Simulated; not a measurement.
Reactions of disilane.

Isolated molecules relaxed with PBE0-D4/def2-TZVP; ΔE leaves out vibrations. CCSD(T)/CBS is the MP2 limit (def2-TZVPP, def2-QZVPP) plus CCSD(T) − MP2 in def2-TZVPP, frozen cores. This one scheme is used for every species, atoms too. DFT in def2-TZVPP. No spin–orbit coupling; open shells (•) take unrestricted orbitals. Spin–orbit coupling would lower the free atoms: a little for Cl. Bonds to As, Ge, Mg, Se are less sure, by a few kJ/mol each and by 10 to 20 or more in all where they break to atoms, as the def2 sets lack core-valence functions. Scalar relativity is left out up to krypton. Each species was taken in one conformer, which may not be the lowest.

```tsv
reaction	CCSD(T)/CBS(def2) (kJ/mol)
`[SiH3][SiH3]` + Cl• → `[SiH2][SiH3]`• + HCl	-57
`[SiH3][SiH3]` + `[SiH3]`• → `[SiH2][SiH3]`• + SiH₄	-13
`[SiH3][SiH3]` + `N=C(N)[SeH]` → `N=C(N)[Se][SiH3]` + SiH₄	?
`[SiH3][SiH3]` + `[AsH3]` → `[SiH3][AsH2]` + SiH₄	-29
`[SiH3][SiH3]` + `CO[SiH](O)F` → `CO[SiH](F)O[SiH3]` + SiH₄	-103
`[SiH3][SiH3]` → SiH₄ + `[SiH2]`	?
`[SiH3][SiH3]` + `[OH][GeH]([F])[SH]` → `[OH][GeH]([F])[S][SiH3]` + SiH₄	-61
`[SiH3][SiH3]` → H• + `[SiH2][SiH3]`•	394
`[SiH3][SiH3]` + `C[S][Mg][OH]` → `C[S][Mg][O][SiH3]` + SiH₄	?
`[SiH3][SiH3]` + `N=C=C(O)F` → `OC(F)=C=N[SiH3]` + SiH₄	-47
```

(1) Fill in the missing values. (An estimate is asked.)

Largest T1 diagnostic: 0.015, for `[SiH2][SiH3]`•.

## Answers

(1) The calculation gave: `[SiH3][SiH3]` + `N=C(N)[SeH]` → `N=C(N)[Se][SiH3]` + SiH₄: -62.3 kJ/mol; `[SiH3][SiH3]` → SiH₄ + `[SiH2]`: +237.4 kJ/mol; `[SiH3][SiH3]` + `C[S][Mg][OH]` → `C[S][Mg][O][SiH3]` + SiH₄: -121.8 kJ/mol.

Wall-clock times of runs on species here (2 to 13 atoms): PBE0-D4/def2-TZVPP single point (18 runs), 0.2 to 14 s each on 2 to 4 threads, plus one NVIDIA H100 GPU for one of the runs; PBE0-D4/def2-TZVP vibrational analysis (14 runs), 0.9 s to 2.5 min each on 2 to 4 threads, plus one NVIDIA H100 GPU for one of the runs. They ran on various AMD EPYC, Arm Neoverse and Intel Xeon processors (where recorded). Some hosts and some GPUs were shared, so the times are rough. The program was a development build.
